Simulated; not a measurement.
Reactions of CH4N2S, SMILES `N=C(N)S`.

Computed with an electronic-structure code on PBE0-D4/def2-TZVP structures; ΔE is electronic, products minus reactants. CCSD(T)/CBS adds triple-zeta CCSD(T) − MP2 to the extrapolated MP2 energy (def2 sets, frozen cores). This one scheme is used for every species. DFT in def2-TZVPP. For Br, Se outer-core shells are correlated without core-valence functions, which leaves a few kJ/mol of doubt a bond. Scalar relativity is left out up to krypton. Each species was taken in one conformer, which may not be the lowest.

| reaction | MP2/CBS(def2) (kJ/mol) | PBE0-D4 (kJ/mol) | r2SCAN-D4 (kJ/mol) |
| --- | --- | --- | --- |
| `N=C(N)S` + HBr → `N=C(N)Br` + H₂S | 22 | 23 | 22 |
| `N=C(N)S` + H–F → `N=C(F)S` + NH₃ | 52 | 40 | 32 |
| `N=C(N)S` + H₂Se → `N=C(N)[SeH]` + H₂S | -3 | 1 | 0 |
| `N=C(N)S` + H₂O → `N=C(O)S` + NH₃ | 14 | 8 | 4 |

(1) Give the CCSD(T)/CBS values in the same order. (Estimate.)

Largest T1 diagnostic: 0.014, for `N=C(O)S`.

Results:

(1) The calculation gave: 24, 43, -1, 10 kJ/mol.

Wall-clock times of runs on species here: PBE0-D4/def2-TZVP vibrational analysis (11 runs), 0.8 s to 2.5 min each. They ran on 2 to 4 threads of various AMD EPYC, Arm Neoverse and Intel Xeon processors (where recorded). Some shared hosts; development build.
